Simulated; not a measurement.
One change: `C=CCF` becomes `C=C[CH2][InH2]`.

PBE0-D4/def2-TZVP geometries, multiplicity 1. Each molecule was computed in one conformer, which needn't be the lowest.

Elements past krypton have def2 core potentials.

```
                                                                                  property  `C=CCF`
ideal-gas entropy at 298 K and 1 bar (rigid rotor, harmonic PBE0-D4/def2-TZVP) / J/(mol·K)      283
                                        size of the dipole moment (ωB97M-V/def2-TZVPP) / D     1.69
                                            size of the dipole moment (PBE/def2-TZVPP) / D     1.59
                                                       HOMO–LUMO gap (PBE/def2-TZVPP) / eV     5.66
                                                         LUMO energy (PBE/def2-TZVPP) / eV    -0.86
                                                     LUMO energy (ωB97M-V/def2-TZVPP) / eV     2.31
```

Give the same properties after the change, and the shifts. (Estimate.)

Computed: 
```tsv
property	`C=C[CH2][InH2]`	shift
ideal-gas entropy at 298 K and 1 bar (rigid rotor, harmonic PBE0-D4/def2-TZVP) / J/(mol·K)	335	52
size of the dipole moment (ωB97M-V/def2-TZVPP) / D	0.64	-1.05
size of the dipole moment (PBE/def2-TZVPP) / D	0.71	-0.88
HOMO–LUMO gap (PBE/def2-TZVPP) / eV	3.69	-1.97
LUMO energy (PBE/def2-TZVPP) / eV	-1.77	-0.91
LUMO energy (ωB97M-V/def2-TZVPP) / eV	0.38	-1.93
```

With PBE0 the HOMO rises by 1.29 eV and the LUMO falls by 1.21 eV, so the gap narrows by about 2.50 eV. PBE moves the HOMO by 1.07 eV and ωB97M-V by 1.51 eV. The zero-point energy changes by 21.9 kJ/mol with +6 modes. Dipoles are sizes alone; their direction can turn.

Wall-clock times of runs on species here (9 to 11 atoms): PBE0-D4/def2-TZVPP single point (2 runs), 2.4 to 2.7 s each; B97M-V/def2-TZVPP single point (2 runs), 6 to 9 s each; wB97M-V/def2-TZVPP single point (2 runs), 7.5 to 11 s each; PBE0-D4/def2-TZVP relaxation (2 runs), 18 s to 1.8 min each; PBE0-D4/def2-TZVP vibrational analysis (2 runs), 89 s to 2.4 min each. They ran on 2 to 4 threads of AMD EPYC 7R13 or Arm Neoverse V1. The hosts were shared, and the program was a development build.
